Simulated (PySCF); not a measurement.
Compound: C3H8ClFSi2.
SMILES with atom numbers: `[F:1]/[C:2]([SiH3:3])=[CH:4]\[CH2:5][SiH2:6][Cl:7]` (hydrogens: H8, H9, H10 on Si3; H11 on C4; H12, H13 on C5; H14, H15 on Si6)

Cartesian coordinates in Å at the GFN2-xTB level; atoms count from 1:
```xyz
15
C3H8ClFSi2 angstrom
F      0.9704   -1.5891   -0.8113
C      1.1305   -0.3834   -0.1797
Si     2.7418   -0.2470    0.7952
C      0.1677    0.5222   -0.3168
C     -1.1027    0.3296   -1.0661
Si    -2.5296   -0.0956    0.1363
Cl    -2.7442    1.4378    1.4295
H      2.8014   -1.3726    1.7284
H      2.7069    1.0340    1.4982
H      3.8695   -0.3098   -0.1362
H      0.3008    1.4643    0.1926
H     -1.3447    1.2386   -1.6190
H     -0.9905   -0.4808   -1.7857
H     -2.2098   -1.2947    0.9039
H     -3.7719   -0.2456   -0.6185
```

Theory: TDDFT CAM-B3LYP/def2-SVPD, vertical, gas phase, core orbitals frozen in the response in PySCF.

Q: List the vertical singlet excitations with oscillator strengths and describe the spectrum.

A: 

```tsv
state	E (eV)	E (kJ/mol)	λ (nm)	f	main configurations (H = HOMO, L = LUMO)
S1	6.50	627	190.7	0.434	H→L (84%)
S2	6.56	633	189.1	0.149	H→L+1 (77%), H→L (9%)
S3	6.96	671	178.2	0.068	H→L+2 (85%)
S4	7.40	714	167.7	0.019	H→L+4 (40%), H→L+5 (19%)
S5	7.47	721	166.0	0.0097	H→L+6 (53%), H→L+3 (16%)
S6	7.61	734	162.9	0.0019	H-3→L (31%), H→L+4 (15%), H→L+6 (9%)
S7	7.75	747	160.1	0.0020	H→L+3 (52%), H→L+5 (10%), H-3→L (9%)
S8	7.84	756	158.2	0.0065	H→L+7 (39%), H→L+5 (28%), H→L+6 (10%)
```

Triplets (Tamm–Dancoff): T1 4.12 eV, H→L (73%); T2 6.36 eV, H→L+1 (74%); T3 6.75 eV, H→L+2 (70%).

The lowest singlet comes at 191 nm (627 kJ/mol) in the vacuum ultraviolet; it is strong; its leading configuration is HOMO→LUMO (84%). The lowest level is also the most intense of those listed (f = 0.434). Löwdin shares by element: HOMO carbon 67%, fluorine 11% (atoms not listed hold the other 22%); LUMO carbon 41% or more, silicon 22% (atoms not listed hold the other 37%). Of the 8 states listed, 4 reach f = 0.01 and none stays under 0.0005. Orbital energies (eV): HOMO-3 -10.92, HOMO-2 -10.53, HOMO-1 -10.41, HOMO -8.57, LUMO 0.68, LUMO+1 0.98, LUMO+2 1.10. The oscillator strengths of these states sum to 0.690; summed over the whole spectrum of an exact calculation they would give the number of electrons, 80 (Thomas–Reiche–Kuhn). Only the lowest 8 singlets were computed, as vertical energies without vibronic structure.

One conformer stands for the species.

Cost: the TDDFT CAM-B3LYP/def2-SVPD run behind this (15 atoms in its input) took 1.8 min on one thread of Arm Neoverse N1, with a peak memory of 1 GiB. The host was shared, so the time is rough.
